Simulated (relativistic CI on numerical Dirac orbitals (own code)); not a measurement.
**How well does a small relativistic CI reproduce N IV?**

Calculated at this level of theory: Dirac-Coulomb-Breit CI, orbitals from a KLI potential per configuration, QED by a radiative potential, valence Slater integrals scaled by 0.85, P86 correlation energy added to each configuration (own radial code, finite nucleus).

CI space (outside the closed core 1s2): 2s2, 2s.2p, 2p2, 2p.3s, 2p.3p, 2s.3s, 2s.3p, 2s.3d, 2s.4s, 2s.4p, 2s.4d, 2s.4f, 2s.5s, 2s.5p, 2s.5d, 2s.5f, 2s.5g, 3s2, 3s.3p, 3p2. Levels of other configurations are missing.

```
Configuration  Term (tabulated)  J  Measured (cm⁻¹)  Computed  Error  Purity (%)
          2s2                1S  0              0.0         0      0          94
        2s.2p               3P°  0          67209.2     67806    597         100
        2s.2p               3P°  1          67272.3     67866    593         100
        2s.2p               3P°  2          67416.3     68004    587         100
        2s.2p               1P°  1         130693.9    130863    169         100
          2p2                3P  0         175535.4    177282   1746         100
          2p2                3P  1         175608.1    177352   1744         100
          2p2                3P  2         175732.9    177470   1737         100
          2p2                1D  2         188882.5    192490   3607          99
          2p2                1S  0         235369.3    235076   -293          94
        2s.3s                3S  1         377284.8    376078  -1207          98
        2s.3s                1S  0         388854.6    386212  -2642          96
        2s.3p               1P°  1         404522.4    405439    917          92
        2s.3p               3P°  0         405971.6    405606   -365          99
        2s.3p               3P°  1         405987.5    405624   -363          98
        2s.3p               3P°  2         406022.8    405657   -366          99
        2s.3d                3D  1         420045.8    419079   -967          99
        2s.3d                3D  2         420049.6    419082   -968          99
        2s.3d                1D  2         429159.6    428608   -551          98
        2p.3s               3P°  0         465291.8    465888    597          99
        2p.3s               3P°  1         465371.0    465967    596          99
        2p.3s               3P°  2         465536.6    466131    595          99
        2p.3s               1P°  1         473029.3    473307    277          88
        2p.3p                1P  1         480884.2    482393   1509         100
        2p.3p                3D  2         484594.9    485752   1158          99
        2p.3p                3D  3         484746.2    485903   1157          99
        2p.3p                3P  0         494253.1    493720   -534          98
        2p.3p                3P  1         494309.2    493777   -532         100
        2p.3p                3P  2         494402.0    493866   -536         100
        2s.4s                1S  0         495057.7    494241   -816          79
        2p.3p              3S †  1         498045.5    488219  -9826          73
        2p.3p                1D  2         499705.9    500708   1002          99
        2s.4p               3P°  2         503680.4    505702   2022         100
        2s.4p               3P°  1         503691.9    505689   1997         100
        2s.4p               3P°  0         503699.8    505683   1983         100
        2s.4p               1P°  1         507027.9    509003   1975          95
        2s.4d                1D  2         514647.7    514539   -109          99
        2p.3p                1S  0         515569.8    517848   2279          72
        2s.4f               3F°  2         516552.6    516332   -221         100
        2s.4f               3F°  3         516560.8    516332   -229         100
        2s.4f               3F°  4         516572.0    516333   -239         100
        2s.4f             1F° †  3         521862.8    516577  -5286         100
        2s.5s                3S  1         544813.4    544701   -113         100
        2s.5s                1S  0         546731.3    548095   1364          95
        2s.5p               1P°  1         550232.6    550907    674          99
        2s.5d                3D  3         552790.9    552144   -647         100
        2s.5d                1D  2         554300.7    554245    -56          99
        2s.5g                1G  4         554339.1    555984   1645          99
        2s.5f               1F°  3         554995.7    556061   1066         100
```

Measured levels from Moore, Selected Tables of Atomic Spectra, NSRDS-NBS 3, section 4; pairs were made by configuration, J and term (by the parent term or in order of energy where a name repeats, and in order of energy where the table uses no LS term). Purity is the weight of the leading LS term in the computed level. The table was read from a scan.

Mean error of the excited levels by configuration (cm⁻¹): 2s.2p 487; 2p2 1708; 2s.3s -1925; 2s.3p -44; 2s.3d -828; 2p.3s 516; 2p.3p -480 (688 without †); 2s.4s -816; 2s.4p 1994; 2s.4d -109; 2s.4f -1494 (-230 without †); 2s.5s 626; 2s.5p 674; 2s.5d -351; 2s.5g 1645; 2s.5f 1066. Over the 48 excited levels shown the mean absolute error is 1260 cm⁻¹ and the largest 9826, and the median relative error of those above 1,000 cm⁻¹ is 0.21 %. Of these pairs 2 are doubtful; for the other 46 the mean difference is 986 cm⁻¹ and the largest 3607. Up to 554996 cm⁻¹ the extract of the source used here holds 58 excited levels; those that are not shown can miss by more.

† marks a pair whose pairing or tabulated value may be wrong. The reasons (energies in cm⁻¹) are:
- 2p.3p 3S, J = 1 at 498045.5; 2s.4f 1F°, J = 3 at 521862.8: in each case the tabulated value was read from a scan.

Run time: a run of the calculation behind this took 0.68 s (wall time) on one thread of Arm Neoverse V1. The host was shared, so the time is rough.
